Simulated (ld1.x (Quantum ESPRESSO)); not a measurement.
Logarithmic derivatives: Pa, TM

ld1.x (Quantum ESPRESSO) 7.5 input, shortened:

```
&input
   title='Pa', zed=91., rel=1, dft='PZ', iswitch=3,
   config='[Rn] 5f2 6d1 7s0 7p0'
 /
 &inputp
   pseudotype=2, tm=.true., lloc=1,
   nlcc=.true., rcore=1.05
 /
4
6S  1  0   2.00   0.00  1.70  1.70  0.0
6D  3  2   1.00   0.00  2.80  2.80  0.0
5F  4  3   2.00   0.00  2.00  2.00  0.0
6P  2  1   6.00   0.00  2.30  2.30  0.0
 &test
   configts(1)='5f2 6s2 6p6 6d1 7s0 7p0'
 /
```

The phase is arctan(r·u′/u) with u = r·R(r), unwrapped; energies in Ry, scanned from -6 to 5 Ry. A pole is an energy at which the radial function vanishes at the test radius. The pseudo phase is shifted by a multiple of π to meet the all-electron one at the reference energy, and phase errors are pseudo minus all-electron; the curves can meet again beyond the range given. Levels narrower than the energy grid can be missing from the lists of poles.

| channel | radius (bohr) | reference energy (Ry) | poles, all-electron | poles, pseudo | unbroken range about the reference energy with phases within 0.05 rad | phase error 1 Ry above the reference energy (rad) |
| --- | --- | --- | --- | --- | --- | --- |
| s | 3.07 | -4.33 | -4.26, 1.54 | -4.26, 0.62, 4.01 | below -1.7 | -0.002 |
| p | 3.07 | -2.60 | -2.35, 3.29 | -2.36, 2.63 | below -0.5 | -0.004 |
| d | 3.07 | -1.05 | -0.07 | -0.08 | below 1.4 | -0.004 |
| f | 3.07 | -1.13 | -1.00, 2.97 | -1.00, 3.22 | below 0.5 | +0.004 |

Phases in the p channel:

```tsv
E (Ry)	all-electron	pseudo
-6.00	1.410	1.410
-5.48	1.397	1.397
-4.96	1.381	1.381
-4.44	1.359	1.358
-3.92	1.322	1.321
-3.40	1.240	1.239
-2.88	0.641	0.637
-2.36	-1.568	-1.569
-1.84	-1.726	-1.729
-1.32	-1.816	-1.823
-0.80	-1.930	-1.950
-0.28	-2.168	-2.250
0.24	-2.949	-3.330
0.76	-4.071	-4.259
1.28	-4.426	-4.511
1.80	-4.561	-4.618
2.32	-4.633	-4.683
2.84	-4.680	-4.731
3.36	-4.717	-4.775
3.88	-4.749	-4.826
4.40	-4.781	-4.902
4.92	-4.817	-5.062
```

Cost: the calculation behind this took 2.6 s of wall time on one thread (processor not recorded).
